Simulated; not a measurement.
Calculated with an electronic-structure code (gas phase, PBE0-D4/def2-TZVP geometries, no zero-point term in ΔE). CCSD(T)/CBS is the MP2 limit (def2-TZVPP, def2-QZVPP) plus CCSD(T) − MP2 in def2-TZVPP, frozen cores. This one scheme is used for every species. DFT in def2-TZVPP. Each species was taken in one conformer, which may not be the lowest.

Reaction (ligand exchange at the Si–N bond): `C[SiH2]N[SiH2]F` + orthosilicic acid → `O[Si](O)(O)O[SiH2]F` + `C[SiH2]N`

`C[SiH2]N[SiH2]F`:

Z-matrix (Å, degrees):
```
C
Si 1 1.864
H 1 1.093 2 111.1
H 1 1.094 2 110.6 3 -119.6
H 1 1.092 2 110.8 3 120.2
N 2 1.738 1 112.9 3 -60.7
H 2 1.489 1 109.0 3 61.0
H 2 1.486 1 110.6 3 -178.7
Si 6 1.704 2 128.2 1 -105.4
H 6 1.011 2 115.9 1 66.3
F 9 1.604 6 112.6 2 84.8
H 9 1.481 6 109.4 2 -157.7
H 9 1.478 6 109.2 2 -32.8
```

`O[Si](O)(O)O`:

Z-matrix (Å, degrees):
```
Si
O 1 1.631
O 1 1.631 2 106.4
O 1 1.631 2 106.4 3 -124.1
O 1 1.631 2 115.9 3 118.0
H 2 0.958 1 116.6 3 -36.8
H 3 0.958 1 116.6 2 160.8
H 4 0.958 1 116.6 2 36.8
H 5 0.958 1 116.6 2 81.2
```

`O[Si](O)(O)O[SiH2]F`:

Z-matrix (Å, degrees):
```
Si
O 1 1.630
O 1 1.626 2 106.8
O 1 1.626 2 114.8 3 119.9
O 1 1.625 2 108.5 3 -122.9
H 2 0.958 1 117.7 3 165.0
H 3 0.958 1 117.3 2 -35.9
H 4 0.958 1 117.1 2 -72.0
Si 5 1.620 1 145.5 2 166.0
F 9 1.594 5 108.8 1 -94.5
H 9 1.477 5 108.6 1 149.0
H 9 1.478 5 111.3 1 23.6
```

`C[SiH2]N`:

Z-matrix (Å, degrees):
```
C
Si 1 1.871
H 1 1.093 2 111.2
H 1 1.094 2 110.5 3 119.8
H 1 1.093 2 111.2 3 -120.4
N 2 1.720 1 116.4 3 60.2
H 2 1.489 1 108.4 3 -179.4
H 2 1.489 1 108.4 3 -60.3
H 6 1.007 2 120.7 1 73.7
H 6 1.007 2 120.7 1 -73.5
```

CCSD(T)/CBS gives -0.45 eV.

(1) Another level gave -0.45 eV. Which?
A. HF/def2-TZVPP
B. PBE/def2-TZVPP
C. ωB97X-V/def2-TZVPP
D. CAM-B3LYP/def2-TZVPP

Largest T1 diagnostic among the species: 0.012.

Results:

(1) C. ωB97X-V -0.45, CAM-B3LYP -0.49, PBE -0.38, HF/def2-TZVPP -0.60 eV.

Leaving LDA and LC-ωPBE aside and taking each functional with its dispersion term where it has one, the values, not all of them listed here, spread over 0.16 eV, from BHLYP-D4 to revPBE-D4. At CCSD(T), def2-SVP lies +0.06 eV from the extrapolated value and def2-TZVPP +0.01 eV. In def2-TZVPP, CCSD(T) changes the Hartree–Fock value by +0.16 eV (the triples alone add +0.02 eV) and MP2 changes it by +0.16 eV.

CCSD(T)/CBS has its own doubt, a few kJ/mol and more with outer-core shells, so smaller differences from it don't rank the levels.

Wall times of runs on species here (9 to 13 atoms): revPBE-D4/def2-TZVPP single point (4 runs), 1.4 to 14 s each on 2 to 4 threads, plus one NVIDIA H100 GPU for one of the runs; LC-wPBE/def2-TZVPP single point (3 runs), 1.8 to 14 s each on 2 to 4 threads, plus one NVIDIA H100 GPU for one of the runs; MP2/def2-QZVPP single point (3 runs), 16 to 18 s each on 2 to 4 threads, plus one NVIDIA H100 GPU for one of the runs; PBE0-D4/def2-TZVP vibrational analysis (3 runs), 96 s to 4.1 min each on 2 to 4 threads. The processor was Intel Xeon Platinum 8581C (where recorded). Some hosts and some GPUs were shared, and the program was a development build.
